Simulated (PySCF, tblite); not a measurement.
Isomers of C6H10ClFO, one GFN2-xTB conformer each. Single-point energies are computed at PBE0/pcSseg-1 (PySCF, gas phase, no added dispersion term), electronic only.

```json
{"SMILES": "CC[C@@H](C)[C@H](F)C(=O)Cl", "GFN2-xTB relative energy (kcal/mol)": "11.2"}
{"SMILES": "CC(C)[C@@](C)(F)C(=O)Cl", "GFN2-xTB relative energy (kcal/mol)": "7.4"}
{"SMILES": "F[C@@H]1C[C@@H](Cl)CCCO1", "GFN2-xTB relative energy (kcal/mol)": "0.0"}
{"SMILES": "CC(C)[C@H](F)CC(=O)Cl", "GFN2-xTB relative energy (kcal/mol)": "5.9"}
{"SMILES": "C[C@H](F)C(C)(C)C(=O)Cl", "GFN2-xTB relative energy (kcal/mol)": "4.1"}
```

Conformers: `[CH3:1][CH2:2][C@@H:3]([CH3:4])[C@H:5]([F:6])[C:7](=[O:8])[Cl:9]` with C1–C2–C3–C4 172°, C2–C3–C5–F6 -63°, C3–C5–C7–O8 -64°; `[CH3:1][CH:2]([CH3:3])[C@@:4]([CH3:5])([F:6])[C:7](=[O:8])[Cl:9]` with C1–C2–C4–C5 177°, C2–C4–C7–O8 72°; `[F:1][C@@H:2]1[CH2:3][C@@H:4]([Cl:5])[CH2:6][CH2:7][CH2:8][O:9]1` with F1–C2–C3–C4 -56°, C2–C3–C4–Cl5 155°, C3–C4–C6–C7 40°, C4–C6–C7–C8 36°; `[CH3:1][CH:2]([CH3:3])[C@H:4]([F:5])[CH2:6][C:7](=[O:8])[Cl:9]` with C1–C2–C4–F5 177°, C2–C4–C6–C7 -80°, C4–C6–C7–O8 134°; `[CH3:1][C@H:2]([F:3])[C:4]([CH3:5])([CH3:6])[C:7](=[O:8])[Cl:9]` with C1–C2–C4–C5 56°, C2–C4–C7–O8 -12°.

What does PBE0/pcSseg-1 give for the same structures?

```csv
SMILES,PBE0/pcSseg-1 E (Eh),PBE0/pcSseg-1 (kcal/mol),GFN2-xTB (kcal/mol),point group
C[C@H](F)C(C)(C)C(=O)Cl,-869.26981,0.0,4.1,C1
CC(C)[C@@](C)(F)C(=O)Cl,-869.26661,2.0,7.4,C1
CC(C)[C@H](F)CC(=O)Cl,-869.26609,2.3,5.9,C1
CC[C@@H](C)[C@H](F)C(=O)Cl,-869.26129,5.3,11.2,C1
F[C@@H]1C[C@@H](Cl)CCCO1,-869.25765,7.6,0.0,C1
```

GFN2-xTB puts F[C@@H]1C[C@@H](Cl)CCCO1 lowest instead; measured from each level's own lowest isomer, the values differ by up to 7.6 kcal/mol (F[C@@H]1C[C@@H](Cl)CCCO1: 0.0 against 7.6). As drawn, the lowest has a C=O bond and a quaternary carbon, which the highest lacks. Neighbours under 2.5 kcal/mol apart (C[C@H](F)C(C)(C)C(=O)Cl and CC(C)[C@@](C)(F)C(=O)Cl; CC(C)[C@@](C)(F)C(=O)Cl and CC(C)[C@H](F)CC(=O)Cl; CC[C@@H](C)[C@H](F)C(=O)Cl and F[C@@H]1C[C@@H](Cl)CCCO1) can change places with a better method, another conformer or zero-point energy.

Which frontier levels, dipoles and rotational constants go with these structures?

```json
{"SMILES": "C[C@H](F)C(C)(C)C(=O)Cl", "HOMO (eV, PBE0/pcSseg-1)": "-8.53", "LUMO (eV)": "-1.17", "dipole (D)": "1.44", "A, B, C (MHz)": "2241, 950.4, 842.2"}
{"SMILES": "CC(C)[C@@](C)(F)C(=O)Cl", "HOMO (eV, PBE0/pcSseg-1)": "-8.44", "LUMO (eV)": "-1.31", "dipole (D)": "2.57", "A, B, C (MHz)": "1780, 1094, 1074"}
{"SMILES": "CC(C)[C@H](F)CC(=O)Cl", "HOMO (eV, PBE0/pcSseg-1)": "-8.71", "LUMO (eV)": "-1.29", "dipole (D)": "1.64", "A, B, C (MHz)": "1944, 841.4, 780.8"}
{"SMILES": "CC[C@@H](C)[C@H](F)C(=O)Cl", "HOMO (eV, PBE0/pcSseg-1)": "-8.60", "LUMO (eV)": "-1.30", "dipole (D)": "2.70", "A, B, C (MHz)": "2371, 794.3, 770.2"}
{"SMILES": "F[C@@H]1C[C@@H](Cl)CCCO1", "HOMO (eV, PBE0/pcSseg-1)": "-8.13", "LUMO (eV)": "0.46", "dipole (D)": "2.19", "A, B, C (MHz)": "2101, 1020, 773.2"}
```

What happens when harmonic zero-point energies from GFN2-xTB frequencies are added?

```json
{"SMILES": "C[C@H](F)C(C)(C)C(=O)Cl", "ZPE (kcal/mol)": "94.1", "electronic (kcal/mol)": "0.0", "with ZPE (kcal/mol)": "0.0"}
{"SMILES": "CC(C)[C@@](C)(F)C(=O)Cl", "ZPE (kcal/mol)": "94.1", "electronic (kcal/mol)": "2.0", "with ZPE (kcal/mol)": "2.0"}
{"SMILES": "CC(C)[C@H](F)CC(=O)Cl", "ZPE (kcal/mol)": "94.4", "electronic (kcal/mol)": "2.3", "with ZPE (kcal/mol)": "2.6"}
{"SMILES": "CC[C@@H](C)[C@H](F)C(=O)Cl", "ZPE (kcal/mol)": "94.4", "electronic (kcal/mol)": "5.3", "with ZPE (kcal/mol)": "5.6"}
{"SMILES": "F[C@@H]1C[C@@H](Cl)CCCO1", "ZPE (kcal/mol)": "96.6", "electronic (kcal/mol)": "7.6", "with ZPE (kcal/mol)": "10.1"}
```

The zero-point energies span 2.5 kcal/mol. The order is unchanged.

As an exercise, what shares would exp(−E/RT) give at 500 K from these electronic energies alone (no entropy, no degeneracies)?

RT = 0.994 kcal/mol: C[C@H](F)C(C)(C)C(=O)Cl 81.1 %, CC(C)[C@@](C)(F)C(=O)Cl 10.7 %, CC(C)[C@H](F)CC(=O)Cl 7.8 %, CC[C@@H](C)[C@H](F)C(=O)Cl 0.4 %, F[C@@H]1C[C@@H](Cl)CCCO1 under 0.1 %.

Wall times with 19 atoms in the input, where recorded: PBE0/pcSseg-1 NMR shielding in PySCF (5 runs), 31 to 76 s each. They ran on one thread of various Arm Neoverse and Intel Xeon processors (where recorded). Some hosts were shared, so the times are rough.
